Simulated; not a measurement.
The numbers below are computed, except where a source is named.
Am LXVI, configuration [Ar] 3d10 4s2 (the NIST ground configuration). Code: a radial shooting solver on a logarithmic mesh with Libxc functionals. Model: scalar-relativistic Kohn-Sham, PBEsol, spin-polarised, spherical densities, finite nucleus; Fermi nuclear charge, rms radius 5.9048 fm.

Radial electron density D(r) = 4 pi r^2 rho(r):

r (bohr),D(r) (e/bohr)
0.0006681,15.50
0.0008493,21.23
0.001071,28.49
0.001362,38.14
0.001717,49.79
0.002183,64.32
0.002753,80.47
0.0035,98.40
0.004413,115.2
0.00561,129.4
0.007075,137.2
0.008995,137.2
0.01134,130.1
0.01442,120.9
0.01819,119.5
0.02312,133.6
0.02916,159.7
0.03706,181.3
0.04674,177.1
0.05942,150.1
0.07494,134.1
0.09526,148.2
0.1201,157.8
0.1527,121.4
0.1926,63.88
0.2448,26.74
0.3088,11.73
0.3925,3.411
0.495,0.4527
0.6293,0.01780
0.7936,0.0001969

D(r) has 3 maxima, at r = 0.00798, 0.0402, 0.115 bohr, and minima at 0.0168, 0.0749 bohr, inside which lie 1.86, 10.89 electrons.

Run time: the calculation behind this took 0.16 s (wall time) on one thread (processor not recorded).
